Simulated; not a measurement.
C₂H₇AlF₃P⁺, that is Al(PMe2H)F3 with one electron fewer. Total charge 1; doublet. Geometry PBE0-D4/def2-SVP, that of the neutral singlet; atoms count from 1.

Cartesian coordinates in Å:
```
Al 1.150 0.477 -1.762
P -0.606 -0.080 -0.187
C -0.167 -1.633 0.655
C -0.642 1.214 1.094
H -1.965 -0.249 -0.551
H -0.222 -2.461 -0.067
H -0.817 -1.843 1.516
H 0.878 -1.532 0.981
H 0.394 1.347 1.440
H -0.974 2.158 0.640
H -1.294 0.952 1.939
F 2.257 0.422 -0.496
F 0.776 1.998 -2.336
F 1.232 -0.770 -2.865
```

Estimate the Mulliken populations from the PBE0/def2-TZVP orbitals of the program.


| atom | charge (e) | spin (α − β) |
| --- | --- | --- |
| Al1 | 0.77 | 0.03 |
| P2 | 0.29 | 0.50 |
| C3 | -0.40 | 0.04 |
| C4 | -0.40 | 0.04 |
| H5 | 0.20 | 0.03 |
| H6 | 0.22 | 0.00 |
| H7 | 0.23 | 0.04 |
| H8 | 0.22 | 0.00 |
| H9 | 0.22 | 0.00 |
| H10 | 0.22 | 0.00 |
| H11 | 0.23 | 0.04 |
| F12 | -0.28 | 0.10 |
| F13 | -0.27 | 0.09 |
| F14 | -0.27 | 0.08 |
Mulliken values depend strongly on the basis.

Where does the spin sit?

Summed by element: Al 0.03, P 0.50, C 0.09, H 0.11, F 0.27, of 1 unpaired in all. Largest on single atoms: P2 0.50, F12 0.10, F13 0.09.

And the Mayer bond orders between heavy atoms (over 0.3)?

Al1–P2 0.41 (2.42 Å); Al1–F12 1.03 (1.68 Å); Al1–F13 1.12 (1.67 Å); Al1–F14 1.12 (1.67 Å); P2–C3 1.06 (1.82 Å); P2–C4 1.06 (1.82 Å).
